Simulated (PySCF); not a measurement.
A species of formula C3H8OSSi2 has this rotational fingerprint, computed with PBE0/def2-SVPD in PySCF (dipole) on a GFN2-xTB geometry, gas phase:

* Rotational constants: A = 2452, B = 1087, C = 769.8 MHz
* Dipole components: |μa| = 1.18 D, |μb| = 0.55 D, |μc| = 0.00 D
* Inertial defect: -14.54 u·Å²
* κ: -0.62

Problem. Which structure is it? (One computed conformer of each.)
A. `[CH3:1][O:2][C:3]1=[CH:4][S:5][SiH2:6][SiH2:7]1` with C1–O2–C3–C4 0°
B. `[CH:1]#[C:2][Si@@H:3]([O:4][SiH3:5])[S:6][CH3:7]` with C2–Si3–O4–Si5 81°, C2–Si3–S6–C7 57°

Solution. A. It is COC1=CS[SiH2][SiH2]1, an asymmetric top, point group Cs. The candidates at the same level (rigid rotor, commonest isotopes):

| SMILES | A (MHz) | B (MHz) | C (MHz) | μa (D) | μb (D) | μc (D) | Δ (u·Å²) | point group | rotor |
| --- | --- | --- | --- | --- | --- | --- | --- | --- | --- |
| C#C[Si@@H](O[SiH3])SC | 1904 | 967.2 | 708.2 | 0.98 | 1.11 | 0.14 | -74.30 | C1 | asymmetric top |
| COC1=CS[SiH2][SiH2]1 | 2452 | 1087 | 769.8 | 1.18 | 0.55 | 0.00 | -14.54 | Cs | asymmetric top |

`C#C[Si@@H](O[SiH3])SC` has A 22 % too low. In the right answer the mirror of this Cs structure is the ab plane, so μc vanishes by symmetry. No structure here is proved a minimum.

Time and hardware: of two timed runs behind this (TDDFT PBE0/def2-SVPD; inputs of 15 atoms), the shorter took 41 s of wall time and the longer 77 s, on one thread of Arm Neoverse N1 (where recorded). Some hosts were shared with other jobs.
